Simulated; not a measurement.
CH₆OSSi, closed shell: a relaxation.

The input file, in.yaml:

```yaml
crystal:
  periodic: [false, false, false]
  atoms:
    - {symbol: Si, position_ang: [-0.390286, 0.875970, -0.025819]}
    - {symbol: S, position_ang: [2.150682, 0.030317, 0.128877]}
    - {symbol: O, position_ang: [-1.925669, 0.244121, -0.257025]}
    - {symbol: C, position_ang: [-0.927621, -0.787938, -0.372664]}
    - {symbol: H, position_ang: [0.998215, -0.507566, -0.129298]}
    - {symbol: H, position_ang: [-0.215286, 1.459520, 1.339510]}
    - {symbol: H, position_ang: [0.077188, 1.752975, -1.136895]}
    - {symbol: H, position_ang: [2.052529, -0.221912, 1.433715]}
    - {symbol: H, position_ang: [-0.985402, -1.592126, 0.388688]}
    - {symbol: H, position_ang: [-0.834250, -1.253162, -1.369090]}
basis:
  gaussian: {orbitals: def2-TZVP}
hamiltonian: {xc: pbe0, dispersion: d4}
relax: {f_tol: 0.005, max_steps: 200}
```

Command:

```bash
dft run in.yaml --threads 4 --pin off --events-out ev --progress --plain --max-ram 9574MiB
```

The run's output:

```
Functional definition: PBE0
  name "PBE0"
  cite "Adamo & Barone, J. Chem. Phys. 110, 6158 (1999) doi:10.1063/1.478522"
  cite "Perdew, Burke & Ernzerhof, Phys. Rev. Lett. 77, 3865 (1996) doi:10.1103/PhysRevLett.77.3865"
  parent pbe
  parameter a = 0.25
  parameter kappa = 0.804
  parameter beta = 0.06672455060314922
  exchange = (1 - a)*pbe_x(kappa = kappa, mu = beta*pi^2/3) + a*exact_x
  correlation = pbe_c(beta = beta)
1134 factors; their error is unknown
mean field evaluation 1: about -21878.4993 eV, gradient 5.4e1 eV
mean field evaluation 2: about -21864.7822 eV, gradient 9.7e1 eV
mean field evaluation 4: about -21884.4236 eV, gradient 6.5e0 eV
mean field evaluation 8: about -21884.5061 eV, gradient 3.0e-1 eV
mean field evaluation 16: about -21884.5612 eV, gradient 1.9e-4 eV
mean field -21884.56121639 eV, -804.2427908139 hartree, gradient 2.4e-5 eV, S^2 0.000000; 0 other end points of the search recorded, 0 dependent functions left out
the calculation of the forces begins
reference -21884.56124697 eV, -804.2427919378 hartree; 25, 25 occupied and 147, 147 virtual orbitals, 1134 factors
relax step   1: F+E_penalty+E_count = -21884.74324545 eV  Δ(F+E_penalty+E_count) = +0.000e0 eV  max|allowed force component| = 2.860e0 eV/Å  Δτ_max = 0.0000 Å  (28 SCF iters, accepted)
relax step   2: F+E_penalty+E_count = -21885.14604976 eV  Δ(F+E_penalty+E_count) = -4.028e-1 eV  max|allowed force component| = 9.508e-1 eV/Å  Δτ_max = 0.1949 Å  (30 SCF iters, accepted)
relax step   3: F+E_penalty+E_count = -21885.23991318 eV  Δ(F+E_penalty+E_count) = -9.386e-2 eV  max|allowed force component| = 6.903e-1 eV/Å  Δτ_max = 0.2000 Å  (30 SCF iters, accepted)
relax step   4: F+E_penalty+E_count = -21885.33249478 eV  Δ(F+E_penalty+E_count) = -9.258e-2 eV  max|allowed force component| = 3.015e-1 eV/Å  Δτ_max = 0.1964 Å  (31 SCF iters, accepted)
relax step   5: F+E_penalty+E_count = -21885.36202279 eV  Δ(F+E_penalty+E_count) = -2.953e-2 eV  max|allowed force component| = 3.130e-1 eV/Å  Δτ_max = 0.1937 Å  (31 SCF iters, accepted)
relax step   6: F+E_penalty+E_count = -21885.38165682 eV  Δ(F+E_penalty+E_count) = -1.963e-2 eV  max|allowed force component| = 1.221e-1 eV/Å  Δτ_max = 0.2000 Å  (31 SCF iters, accepted)
relax step   7: F+E_penalty+E_count = -21885.39200088 eV  Δ(F+E_penalty+E_count) = -1.034e-2 eV  max|allowed force component| = 1.643e-1 eV/Å  Δτ_max = 0.2000 Å  (31 SCF iters, accepted)
relax step   8: F+E_penalty+E_count = -21885.39895673 eV  Δ(F+E_penalty+E_count) = -6.956e-3 eV  max|allowed force component| = 1.222e-1 eV/Å  Δτ_max = 0.1579 Å  (30 SCF iters, accepted)
relax step   9: F+E_penalty+E_count = -21885.40174290 eV  Δ(F+E_penalty+E_count) = -2.786e-3 eV  max|allowed force component| = 2.244e-2 eV/Å  Δτ_max = 0.0804 Å  (29 SCF iters, accepted)
relax step  10: F+E_penalty+E_count = -21885.40112717 eV  Δ(F+E_penalty+E_count) = +6.157e-4 eV  max|allowed force component| = 2.123e-1 eV/Å  Δτ_max = 0.1190 Å  (30 SCF iters, rejected (line search))
relax step  11: F+E_penalty+E_count = -21885.40047707 eV  Δ(F+E_penalty+E_count) = +1.266e-3 eV  max|allowed force component| = 1.344e-1 eV/Å  Δτ_max = 0.0595 Å  (30 SCF iters, rejected (line search))
relax step  12: F+E_penalty+E_count = -21885.40235007 eV  Δ(F+E_penalty+E_count) = -6.072e-4 eV  max|allowed force component| = 8.673e-3 eV/Å  Δτ_max = 0.0291 Å  (31 SCF iters, accepted)
relax step  13: F+E_penalty+E_count = -21885.40263072 eV  Δ(F+E_penalty+E_count) = -2.806e-4 eV  max|allowed force component| = 1.892e-1 eV/Å  Δτ_max = 0.0977 Å  (30 SCF iters, accepted)
relax step  14: F+E_penalty+E_count = -21885.40348300 eV  Δ(F+E_penalty+E_count) = -8.523e-4 eV  max|allowed force component| = 7.472e-2 eV/Å  Δτ_max = 0.0285 Å  (31 SCF iters, accepted)
relax step  15: F+E_penalty+E_count = -21885.40410239 eV  Δ(F+E_penalty+E_count) = -6.194e-4 eV  max|allowed force component| = 4.991e-2 eV/Å  Δτ_max = 0.0462 Å  (30 SCF iters, accepted)
relax step  16: F+E_penalty+E_count = -21885.40468111 eV  Δ(F+E_penalty+E_count) = -5.787e-4 eV  max|allowed force component| = 8.437e-2 eV/Å  Δτ_max = 0.0670 Å  (30 SCF iters, accepted)
relax step  17: F+E_penalty+E_count = -21885.40503837 eV  Δ(F+E_penalty+E_count) = -3.573e-4 eV  max|allowed force component| = 1.282e-1 eV/Å  Δτ_max = 0.0534 Å  (30 SCF iters, accepted)
relax step  18: F+E_penalty+E_count = -21885.40547936 eV  Δ(F+E_penalty+E_count) = -4.410e-4 eV  max|allowed force component| = 7.777e-2 eV/Å  Δτ_max = 0.0245 Å  (31 SCF iters, accepted)
relax step  19: F+E_penalty+E_count = -21885.40584561 eV  Δ(F+E_penalty+E_count) = -3.663e-4 eV  max|allowed force component| = 2.589e-2 eV/Å  Δτ_max = 0.0443 Å  (30 SCF iters, accepted)
relax step  20: F+E_penalty+E_count = -21885.40572960 eV  Δ(F+E_penalty+E_count) = +1.160e-4 eV  max|allowed force component| = 1.210e-1 eV/Å  Δτ_max = 0.0796 Å  (30 SCF iters, rejected (line search))
relax step  21: F+E_penalty+E_count = -21885.40609011 eV  Δ(F+E_penalty+E_count) = -2.445e-4 eV  max|allowed force component| = 2.810e-2 eV/Å  Δτ_max = 0.0388 Å  (30 SCF iters, accepted)
relax step  22: F+E_penalty+E_count = -21885.40602283 eV  Δ(F+E_penalty+E_count) = +6.728e-5 eV  max|allowed force component| = 9.508e-2 eV/Å  Δτ_max = 0.0582 Å  (29 SCF iters, rejected (line search))
relax step  23: F+E_penalty+E_count = -21885.40625736 eV  Δ(F+E_penalty+E_count) = -1.673e-4 eV  max|allowed force component| = 6.106e-3 eV/Å  Δτ_max = 0.0285 Å  (31 SCF iters, accepted)
relax step  24: F+E_penalty+E_count = -21885.40627562 eV  Δ(F+E_penalty+E_count) = -1.826e-5 eV  max|allowed force component| = 6.580e-2 eV/Å  Δτ_max = 0.0484 Å  (30 SCF iters, accepted)
relax step  25: F+E_penalty+E_count = -21885.40634985 eV  Δ(F+E_penalty+E_count) = -7.423e-5 eV  max|allowed force component| = 2.228e-2 eV/Å  Δτ_max = 0.0079 Å  (32 SCF iters, accepted)
relax step  26: F+E_penalty+E_count = -21885.40637071 eV  Δ(F+E_penalty+E_count) = -2.086e-5 eV  max|allowed force component| = 4.971e-3 eV/Å  Δτ_max = 0.0066 Å  (33 SCF iters, accepted)
relax step  27: F+E_penalty+E_count = -21885.40638398 eV  Δ(F+E_penalty+E_count) = -1.328e-5 eV  max|allowed force component| = 2.659e-3 eV/Å  Δτ_max = 0.0143 Å  (31 SCF iters, accepted)
relax step  28: F+E_penalty+E_count = -21885.40638005 eV  Δ(F+E_penalty+E_count) = +3.933e-6 eV  max|allowed force component| = 1.307e-2 eV/Å  Δτ_max = 0.0216 Å  (31 SCF iters, rejected (line search))
relax step  29: F+E_penalty+E_count = -21885.40638711 eV  Δ(F+E_penalty+E_count) = -3.121e-6 eV  max|allowed force component| = 3.913e-3 eV/Å  Δτ_max = 0.0106 Å  (31 SCF iters, accepted)
relax step  30: F+E_penalty+E_count = -21885.40638136 eV  Δ(F+E_penalty+E_count) = +5.746e-6 eV  max|allowed force component| = 7.126e-3 eV/Å  Δτ_max = 0.0135 Å  (32 SCF iters, rejected (line search))
relax step  31: F+E_penalty+E_count = -21885.40638989 eV  Δ(F+E_penalty+E_count) = -2.781e-6 eV  max|allowed force component| = 1.103e-3 eV/Å  Δτ_max = 0.0032 Å  (33 SCF iters, accepted)
Total energy: -21885.40642183 eV, -804.2738515408 hartree
Atom 0 at    -0.611727     0.878072    -0.068908 Å, force    -0.000349     0.000841     0.000157 eV/Å
Atom 1 at     2.439339     0.345772     0.507461 Å, force    -0.000294     0.001103     0.000065 eV/Å
Atom 2 at    -2.163969     0.365636    -0.409590 Å, force    -0.000321    -0.000085    -0.000113 eV/Å
Atom 3 at    -1.260054    -0.789102    -0.299271 Å, force    -0.000011    -0.000444    -0.000075 eV/Å
Atom 4 at     2.508725    -0.514819    -0.519555 Å, force     0.000020    -0.000447    -0.000560 eV/Å
Atom 5 at    -0.441960     1.482964     1.268487 Å, force     0.000501    -0.000245     0.000100 eV/Å
Atom 6 at     0.042453     1.630194    -1.159639 Å, force     0.000435    -0.000303    -0.000023 eV/Å
Atom 7 at     2.130823    -0.628921     1.376361 Å, force    -0.000174    -0.000485     0.000417 eV/Å
Atom 8 at    -1.499174    -1.438695     0.541834 Å, force     0.000082     0.000045     0.000022 eV/Å
Atom 9 at    -1.144355    -1.330900    -1.237181 Å, force     0.000111     0.000022     0.000009 eV/Å
Dipole moment:     0.580877    -0.260141     0.100197 e Å

[the SCF lines of later steps are left out]
```

The lines “mean field evaluation” count trial sets of orbitals through the whole run, from several starts and some on an approximate energy, so they need not fall steadily or lie above the final value.

Hardware: 4 CPU threads of an Arm Neoverse V2, shared host. Wall time about 59 s.
